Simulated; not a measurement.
Results at the PBE0-D4/def2-TZVP geometry: HOMO–LUMO gap (PBE/def2-TZVPP) 5.31 eV; HOMO energy (ωB97M-V/def2-TZVPP) -9.61 eV; size of the dipole moment (B3LYP/def2-TZVPP) 2.57 D.

Each molecule was computed in one conformer, which needn't be the lowest.

Q: Which molecule gave them?
A. `[NH2][GeH]([OH])[CH2]F`
B. `N[CH2][GeH]([OH])[F]`
C. `O[Si]1(S)CCO1`
D. `CCC(=N)[SiH3]`

A: B. The others give `O[Si]1(S)CCO1`: 5.77, -9.89, 0.85; `[NH2][GeH]([OH])[CH2]F`: 5.66, -10.00, 1.70; `CCC(=N)[SiH3]`: 4.08, -9.55, 2.45.

B3LYP here is the variant with VWN-RPA as its local correlation; programs differ in this.

Wall-clock times of runs on species here: PBE0-D4/def2-TZVP vibrational analysis (2 runs), 3.1 to 4.3 min each. They ran on 4 threads of Arm Neoverse V1 or Arm Neoverse V2. Shared hosts; development build.
